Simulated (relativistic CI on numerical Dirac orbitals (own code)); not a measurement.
## Energy levels of Np XLIII

Calculated at this level of theory: Dirac-Coulomb-Breit CI, orbitals from a KLI potential per configuration, a model potential for QED, unscaled Slater integrals (own radial code, finite nucleus).

CI space (outside the closed core [Ar] 3d10 4p6 4d10): 4s2.4f5, 4s2.4f4.5s, 4s2.4f4.5p, 4s2.4f3.5s2, 4s2.4f3.5s.5p, 4s.4f6, 4s2.4f3.5p2, 4s2.4f4.6s. Levels of other configurations are missing.

The lowest level is 4s2.4f5 4G°_5/2, with 36 % of that term; Hund's rules for 4s2.4f5 give 6H° with J = 5/2, of which the calculation keeps J, while another term leads.

| No. | Configuration | Term | J | E (eV) | % | jj configuration (%) |
| --- | --- | --- | --- | --- | --- | --- |
| 1 | 4s2.4f5 | 4G° | 5/2 | 0.0000 | 36 | 4f5/2^5 (91) |
| 2 | 4s2.4f5 | 6H° | 7/2 | 10.4063 | 50 | 4f5/2^4 4f7/2 (92) |
| 3 | 4s2.4f5 | 6H° | 5/2 | 12.0323 | 32 | 4f5/2^4 4f7/2 (87) |
| 4 | 4s2.4f5 | 6F° | 3/2 | 12.8404 | 37 | 4f5/2^4 4f7/2 (94) |
| 5 | 4s2.4f5 | 6F° | 1/2 | 14.3748 | 48 | 4f5/2^4 4f7/2 (86) |
| 6 | 4s2.4f5 | 6H° | 9/2 | 15.4118 | 41 | 4f5/2^4 4f7/2 (74) |
| 7 | 4s2.4f5 | 2L° | 15/2 | 15.6972 | 26 | 4f5/2^4 4f7/2 (96) |
| 8 | 4s2.4f5 | 4I° | 11/2 | 17.2286 | 23 | 4f5/2^4 4f7/2 (82) |
| 9 | 4s2.4f5 | 4I° | 13/2 | 17.9581 | 23 | 4f5/2^4 4f7/2 (84) |
| 10 | 4s2.4f5 | 6F° | 7/2 | 18.3479 | 30 | 4f5/2^4 4f7/2 (65) |
| 11 | 4s2.4f5 | 6F° | 9/2 | 21.1034 | 18 | 4f5/2^4 4f7/2 (68) |
| 12 | 4s2.4f5 | 6F° | 5/2 | 23.4129 | 25 | 4f5/2^4 4f7/2 (58) |
| 13 | 4s2.4f5 | 4G° | 11/2 | 24.0599 | 29 | 4f5/2^4 4f7/2 (62) |
| 14 | 4s2.4f5 | 4I° | 9/2 | 25.6535 | 30 | 4f5/2^3 4f7/2^2 (81) |
| 15 | 4s2.4f5 | 6H° | 5/2 | 25.9798 | 24 | 4f5/2^3 4f7/2^2 (84) |
| 16 | 4s2.4f5 | 4P° | 3/2 | 26.5132 | 25 | 4f5/2^4 4f7/2 (65) |
| 17 | 4s2.4f5 | 4M° | 15/2 | 26.5183 | 34 | 4f5/2^3 4f7/2^2 (94) |
| 18 | 4s2.4f5 | 4K° | 11/2 | 27.0425 | 34 | 4f5/2^3 4f7/2^2 (75) |
| 19 | 4s2.4f5 | 4F° | 3/2 | 27.0687 | 47 | 4f5/2^3 4f7/2^2 (81) |
| 20 | 4s2.4f5 | 6H° | 13/2 | 27.5436 | 37 | 4f5/2^3 4f7/2^2 (80) |
| 21 | 4s2.4f5 | 2P° | 1/2 | 28.1783 | 58 | 4f5/2^3 4f7/2^2 (85) |
| 22 | 4s2.4f5 | 4M° | 17/2 | 28.6071 | 56 | 4f5/2^3 4f7/2^2 (98) |
| 23 | 4s2.4f5 | 4H° | 7/2 | 28.8272 | 29 | 4f5/2^3 4f7/2^2 (72) |
| 24 | 4s2.4f5 | 4G° | 7/2 | 30.0651 | 40 | 4f5/2^3 4f7/2^2 (83) |
| 25 | 4s2.4f5 | 6F° | 9/2 | 31.3875 | 27 | 4f5/2^3 4f7/2^2 (68) |
| 26 | 4s2.4f5 | 4L° | 15/2 | 31.5150 | 51 | 4f5/2^3 4f7/2^2 (93) |
| 27 | 4s2.4f5 | 4M° | 19/2 | 31.6765 | 36 | 4f5/2^3 4f7/2^2 (91) |
| 28 | 4s2.4f5 | 4H° | 9/2 | 31.7699 | 29 | 4f5/2^3 4f7/2^2 (85) |
| 29 | 4s2.4f5 | 2D° | 5/2 | 31.8788 | 23 | 4f5/2^3 4f7/2^2 (60) |
| 30 | 4s2.4f5 | 2N° | 21/2 | 32.0739 | 46 | 4f5/2^3 4f7/2^2 (96) |
| 31 | 4s2.4f5 | 4H° | 11/2 | 32.6845 | 25 | 4f5/2^3 4f7/2^2 (87) |
| 32 | 4s2.4f5 | 2M° | 17/2 | 32.7453 | 48 | 4f5/2^3 4f7/2^2 (96) |
| 33 | 4s2.4f5 | 4K° | 13/2 | 33.0153 | 53 | 4f5/2^3 4f7/2^2 (91) |
| 34 | 4s2.4f5 | 4P° | 3/2 | 33.0983 | 34 | 4f5/2^3 4f7/2^2 (78) |
| 35 | 4s2.4f5 | 4I° | 13/2 | 33.5379 | 32 | 4f5/2^3 4f7/2^2 (94) |
| 36 | 4s2.4f5 | 4D° | 7/2 | 33.9704 | 30 | 4f5/2^3 4f7/2^2 (57) |
| 37 | 4s2.4f5 | 4F° | 5/2 | 34.3296 | 38 | 4f5/2^3 4f7/2^2 (83) |
| 38 | 4s2.4f5 | 4F° | 9/2 | 34.8823 | 25 | 4f5/2^3 4f7/2^2 (86) |
| 39 | 4s2.4f5 | 2I° | 11/2 | 35.1117 | 27 | 4f5/2^3 4f7/2^2 (55) |
| 40 | 4s2.4f5 | 2K° | 15/2 | 36.1420 | 36 | 4f5/2^3 4f7/2^2 (84) |
| 41 | 4s2.4f5 | 4G° | 5/2 | 36.6600 | 35 | 4f5/2^3 4f7/2^2 (86) |
| 42 | 4s2.4f5 | 4G° | 7/2 | 37.2321 | 26 | 4f5/2^3 4f7/2^2 (72) |
| 43 | 4s2.4f5 | 2H° | 11/2 | 37.4895 | 46 | 4f5/2^3 4f7/2^2 (85) |
| 44 | 4s2.4f5 | 2D° | 3/2 | 37.9799 | 24 | 4f5/2^3 4f7/2^2 (90) |
| 45 | 4s2.4f5 | 4F° | 7/2 | 38.1618 | 18 | 4f5/2^3 4f7/2^2 (76) |
| 46 | 4s2.4f5 | 4I° | 11/2 | 38.6746 | 35 | 4f5/2^3 4f7/2^2 (62) |
| 47 | 4s2.4f5 | 4F° | 9/2 | 38.8764 | 28 | 4f5/2^3 4f7/2^2 (75) |
| 48 | 4s2.4f5 | 4G° | 7/2 | 39.4962 | 30 | 4f5/2^3 4f7/2^2 (64) |
| 49 | 4s2.4f5 | 4F° | 5/2 | 39.4982 | 34 | 4f5/2^3 4f7/2^2 (90) |
| 50 | 4s2.4f5 | 2I° | 13/2 | 39.9559 | 30 | 4f5/2^3 4f7/2^2 (51) |
| 51 | 4s2.4f5 | 6H° | 15/2 | 40.3544 | 32 | 4f5/2^2 4f7/2^3 (78) |
| 52 | 4s2.4f5 | 2K° | 13/2 | 40.3890 | 24 | 4f5/2^3 4f7/2^2 (58) |
| 53 | 4s2.4f5 | 2H° | 11/2 | 41.0732 | 28 | 4f5/2^2 4f7/2^3 (56) |
| 54 | 4s2.4f5 | 4D° | 3/2 | 41.5587 | 42 | 4f5/2^2 4f7/2^3 (49) |
| 55 | 4s2.4f5 | 4G° | 9/2 | 42.3519 | 29 | 4f5/2^3 4f7/2^2 (59) |
| 56 | 4s2.4f5 | 4K° | 17/2 | 42.5074 | 54 | 4f5/2^2 4f7/2^3 (88) |
| 57 | 4s2.4f5 | 4P° | 1/2 | 42.6400 | 61 | 4f5/2^3 4f7/2^2 (76) |
| 58 | 4s2.4f5 | 4G° | 5/2 | 42.8634 | 44 | 4f5/2^2 4f7/2^3 (86) |
| 59 | 4s2.4f5 | 4H° | 7/2 | 43.1415 | 27 | 4f5/2^2 4f7/2^3 (59) |
| 60 | 4s2.4f5 | 4M° | 19/2 | 43.8693 | 56 | 4f5/2^2 4f7/2^3 (95) |
| 61 | 4s2.4f5 | 4H° | 7/2 | 44.2814 | 22 | 4f5/2^2 4f7/2^3 (53) |
| 62 | 4s2.4f5 | 2G° | 9/2 | 44.3253 | 30 | 4f5/2^2 4f7/2^3 (76) |
| 63 | 4s2.4f5 | 4K° | 15/2 | 44.4864 | 53 | 4f5/2^2 4f7/2^3 (93) |
| 64 | 4s2.4f5 | 4G° | 11/2 | 45.1069 | 19 | 4f5/2^2 4f7/2^3 (49) |
| 65 | 4s2.4f5 | 4M° | 21/2 | 45.2785 | 51 | 4f5/2^2 4f7/2^3 (92) |
| 66 | 4s2.4f5 | 4I° | 9/2 | 45.3457 | 21 | 4f5/2^2 4f7/2^3 (73) |
| 67 | 4s2.4f5 | 4H° | 13/2 | 45.4321 | 31 | 4f5/2^3 4f7/2^2 (57) |
| 68 | 4s2.4f5 | 4L° | 19/2 | 45.6219 | 53 | 4f5/2^2 4f7/2^3 (98) |
| 69 | 4s2.4f5 | 2M° | 17/2 | 46.2796 | 38 | 4f5/2^2 4f7/2^3 (69) |
| 70 | 4s2.4f5 | 4P° | 1/2 | 46.4142 | 57 | 4f5/2^2 4f7/2^3 (73) |

Energies count from the lowest computed level; ° marks odd parity. Filled j subshells are mostly left out of the jj labels.

The mean weight of the leading LS term, summed over parents, in these 70 levels is 35 %, and that of the leading jj configuration (from the same eigenvectors) 78 %, so the LS labels are nominal.

At this charge energies of transitions that change n are usually good to better than 1 %, and those within a shell (Δn = 0) to a few per cent.

LS names give the leading component of a level, which can be under half, so a name can repeat, a term be missing and a line seem to break the LS rules.

Time and hardware: the calculation behind this took 1 s of wall time on one thread (processor not recorded).
